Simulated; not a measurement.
Isolated molecules relaxed with PBE0-D4/def2-TZVP; ΔE leaves out vibrations. CBS: MP2 limit from def2 TZ/QZ plus the TZ coupled-cluster correction, frozen cores. This one scheme is used for every species. Functionals use def2-TZVPP. B3LYP here is the variant with VWN-RPA as its local correlation; programs differ in this. HSE06 is defined as in plane-wave codes. Each species was taken in one conformer, which may not be the lowest.

Reaction (formal exchange of groups at the Si–O bond): `O[Si]1(Cl)CO1` + `C#C` → `Cl[SiH]1CO1` + `C#CO`

| level | ΔE (eV) | difference from CCSD(T)/CBS |
| --- | --- | --- |
| revPBE-D4 | 1.82 | -0.34 |
| B97M-V | 2.04 | -0.12 |
| PBE0-D4 | 1.88 | -0.28 |
| B3LYP-D4 | 1.99 | -0.17 |
| HSE06-D4 | 1.88 | -0.28 |
| CAM-B3LYP-D4 | 2.02 | -0.14 |
| ωB97X-V | 1.99 | -0.17 |
| ωB97M-V | 2.05 | -0.11 |
| PBE | 1.77 | -0.39 |
| r2SCANh | 2.00 | -0.16 |
| HSE06 | 1.86 | -0.30 |
| CCSD/def2-SVP | 1.80 | -0.36 |
| MP2/def2-TZVPP | 2.19 | 0.03 |
| SCS-MP2/def2-TZVPP | 2.16 | 0.00 |
| CCSD(T)/def2-TZVPP | 2.13 | -0.03 |
| HF/def2-QZVPP | 2.14 | -0.02 |
| CCSD(T)/CBS | 2.16 | 0 |

Largest T1 diagnostic among the species: 0.013.

From BLYP to BHLYP (50 % exact exchange), in def2-TZVPP and without D4, ΔE moves by +0.17 eV. Leaving LDA and LC-ωPBE aside and taking each functional with its dispersion term where it has one, the values, not all of them listed here, spread over 0.29 eV, from PBE-D4 to BHLYP-D4. LDA lies −0.05 eV from PBE without D4.

CCSD(T)/CBS has its own doubt, a few kJ/mol and more with outer-core shells, so smaller differences from it don't rank the levels.

Wall-clock times of runs on species here (4 to 8 atoms): CCSD(T)/def2-SVP single point (4 runs), 0.25 to 3.7 s each; CAM-B3LYP-D4/def2-TZVPP single point (4 runs), 0.4 to 4 s each; wB97M-V/def2-TZVPP single point (4 runs), 1.1 to 13 s each; PBE0-D4/def2-TZVP vibrational analysis (4 runs), 6 s to 2.3 min each. They ran on 2 to 4 threads of Arm Neoverse V1 or Arm Neoverse V2 (where recorded). Some hosts were shared, and the program was a development build.
